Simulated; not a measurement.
`N[SiH2][CH2][GeH3]` + `S=CS` → `N[SiH2]C=S` + `S[CH2][GeH3]`  (formal exchange of groups at the Si–C bond)

Calculated with an electronic-structure code (gas phase, PBE0-D4/def2-TZVP geometries, no zero-point term in ΔE). CCSD(T)/CBS is the MP2 limit (def2-TZVPP, def2-QZVPP) plus CCSD(T) − MP2 in def2-TZVPP, frozen cores. DFT in def2-TZVPP. For Ge outer-core shells are correlated without core-valence functions, which leaves a few kJ/mol of doubt a bond. Scalar relativity is left out up to krypton. Each species was taken in one conformer, which may not be the lowest.

```tsv
species	PBE-D4 energy (Eh)
`N[SiH2][CH2][GeH3]`	-2464.24834
`S=CS`	-835.32872
`N[SiH2]C=S`	-783.17278
`S[CH2][GeH3]`	-2516.37799
```

Task: Work out ΔE.

Result: ΔE = (-783.17278) + (-2516.37799) − (-2464.24834) − (-835.32872) = 0.02629 Eh = +69.0 kJ/mol. CCSD(T)/CBS gives +53.7 kJ/mol.

Largest T1 diagnostic among the species: 0.018.

From PBE to PBE0 (25 % exact exchange), in def2-TZVPP and without D4, ΔE moves by −4.3 kJ/mol. In def2-TZVPP, CCSD(T) changes the Hartree–Fock value by +9.0 kJ/mol (the triples alone add +3.3 kJ/mol) and MP2 changes it by +15.9 kJ/mol.

Wall times of runs on species here (5 to 13 atoms): PBE-D4/def2-TZVPP single point (4 runs), 1.4 to 3.6 s each on 2 to 4 threads; PBE0-D4/def2-TZVP vibrational analysis (3 runs), 35 s to 2.4 min each on 2 threads. They ran on Arm Neoverse V1 or Arm Neoverse V2. The hosts were shared with other jobs. The program was a development build.
